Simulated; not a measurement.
## Abstraction of H: SbH2(CH3) + GeH2(CC)Cl → SbH(CH3) + C2H3ClGe

Species: SbH2(CH3), singlet; GeH2(CC)Cl, doublet; SbH(CH3), doublet; C2H3ClGe `C#[C][GeH2][Cl]`, singlet. A radical takes H: the energy is the difference in strength between the Sb–H bond broken and the C–H bond made.

Shapes, held fixed at every level: PBE0-D4/def2-TZVP. Programs: an electronic-structure code. The zero-point and thermal change to 298 K, harmonic and unscaled (PBE0-D4/def2-TZVP), is +8.6 kJ/mol.

Question: Estimate ΔH(298 K) of this reaction.

Answer: B2PLYP/def2-TZVPP gives ΔH(298 K) = -283.1 kJ/mol; the levels span -283.1 to -233.9. The median of the levels is -278.5. No measured value is set beside it here. Spin contamination: GeH2(CC)Cl (⟨S²⟩ up to 1.16). Open shells run unrestricted unless RO is named. For atoms past krypton def2 sets carry core potentials with scalar relativity. Relativity is left out for Ge unless named. Correlated rows may include outer-core shells of Ge, Sb, which these sets cover unevenly. Core time is wall time times threads, on shared x86 and Arm servers, and rough.

```json
{"level": "HF/def2-SVP", "kind": "Hartree–Fock", "ΔH(298 K) (kJ/mol)": "-233.9", "core time (sum over the molecules)": "–"}
{"level": "HF/def2-TZVPP", "kind": "Hartree–Fock", "ΔH(298 K) (kJ/mol)": "-235.5", "core time (sum over the molecules)": "–"}
{"level": "r2SCAN-D4/def2-TZVPP", "kind": "meta-GGA", "ΔH(298 K) (kJ/mol)": "-267.0", "core time (sum over the molecules)": "63 s"}
{"level": "B3LYP-D4/def2-TZVPP", "kind": "global hybrid", "ΔH(298 K) (kJ/mol)": "-278.5", "core time (sum over the molecules)": "59 s"}
{"level": "BHLYP-D4/def2-TZVPP", "kind": "global hybrid", "ΔH(298 K) (kJ/mol)": "-281.2", "core time (sum over the molecules)": "63 s"}
{"level": "wB97X-V/def2-TZVPP", "kind": "range-separated hybrid", "ΔH(298 K) (kJ/mol)": "-281.2", "core time (sum over the molecules)": "2.9 min"}
{"level": "B2PLYP/def2-TZVPP", "kind": "double hybrid", "ΔH(298 K) (kJ/mol)": "-283.1", "core time (sum over the molecules)": "97 s"}
```

Run times: 32 timed runs behind this (inputs of 6 to 7 atoms) took 1.2 s to 3.8 min of wall time each (median 7 s), on 2 to 4 threads of Arm Neoverse V1 (where recorded). For example: BHLYP-D4/def2-TZVPP single point (4 runs), 1.4 to 12 s each; B3LYP-D4/def2-TZVPP single point (4 runs), 2 to 10 s each; r2SCAN-D4/def2-TZVPP single point (4 runs), 1.9 to 10 s each; wB97X-V/def2-TZVPP single point (4 runs), 3.3 to 33 s each; PBE0-D4/def2-TZVP vibrational analysis (4 runs), 37 to 96 s each. This isn't a like-for-like benchmark. Some hosts were shared, so the times are rough. The program was a development build.
